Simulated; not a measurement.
Reaction 4 R1 + R2 → 2 P1 + P2 + 2 P3, each structure at its B3LYP-D3(BJ)/def2-TZVP stationary point, reached from a drawn start (curvature not checked).
R1: H2 (SMILES [H][H]), charge 0, multiplicity 1.
P1: HCl (SMILES Cl), charge 0, multiplicity 1.
P2, NH3 (SMILES N) (charge 0, multiplicity 1):
```xyz
4

N      0.00000    -0.00002     0.27907
H      0.00000     0.94280    -0.09306
H      0.81651    -0.47144    -0.09305
H     -0.81651    -0.47144    -0.09305
```
P3, SiH4 (SMILES [SiH4]) (charge 0, multiplicity 1, Z-matrix in Å and degrees):
```
Si
H 1 1.4803
H 1 1.4803 2 109.47
H 1 1.4803 2 109.47 3 120.00
H 1 1.4803 2 109.47 3 -120.00
```
R2, Cl2H5NSi2 (SMILES [SiH3]N[SiH](Cl)Cl) (charge 0, multiplicity 1):
```xyz
10

Si     1.443     0.083     0.304
N      0.020    -0.326    -0.532
Si    -1.623    -0.037    -0.036
Cl     2.944    -1.194    -0.280
Cl     2.087     2.002    -0.091
H      1.230    -0.010     1.751
H      0.154    -0.654    -1.480
H     -2.424    -1.276    -0.161
H     -2.268     1.018    -0.851
H     -1.563     0.394     1.377
```

P less R. No zero-point or thermal terms. One arrangement of each flexible species, with no search for the lowest.

Correlated levels freeze the cores.

Programs: an electronic-structure code (Gaussian orbitals). No computed number here is a measurement.

Q: What is the computed reaction energy (BHLYP/def2-TZVPP)?

A: 46.8 kcal/mol

Q: What is the computed reaction energy (SCS-MP2/cc-pV(T+d)Z)?

A: 55.8 kcal/mol

Q: What is the computed reaction energy (wB97M-V/def2-TZVPP)?

A: 55.4 kcal/mol

The program is a code for electronic structure.
